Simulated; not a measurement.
CH$_{5}$ClNSi, SMILES `CN[SiH]Cl` radical. The species carries charge 0 and has multiplicity 2.

| atom | x (Å) | y (Å) | z (Å) |
| --- | --- | --- | --- |
| C1 | 0.263 | -0.986 | 0.717 |
| N2 | -0.537 | -0.112 | -0.112 |
| Si3 | -0.234 | 1.537 | -0.432 |
| Cl4 | 1.696 | 1.753 | -1.164 |
| H5 | 0.375 | -1.969 | 0.252 |
| H6 | 1.264 | -0.565 | 0.830 |
| H7 | -0.159 | -1.123 | 1.719 |
| H8 | -1.461 | -0.460 | -0.316 |
| H9 | -1.209 | 1.925 | -1.495 |

Problem. Give the diagnostics of a CCSD(T)/def2-TZVPP run (frozen core). (Best estimate.)

Solution. The program gave: T1 = 0.0138, largest single amplitude 0.048, largest double 0.016, (T) share of the correlation energy 3.9 %, 11 CCSD cycles. ⟨S²⟩ of the UHF reference is 0.757 against 0.75 for a pure state. T1 lies under the customary mark of 0.045 for open shells.
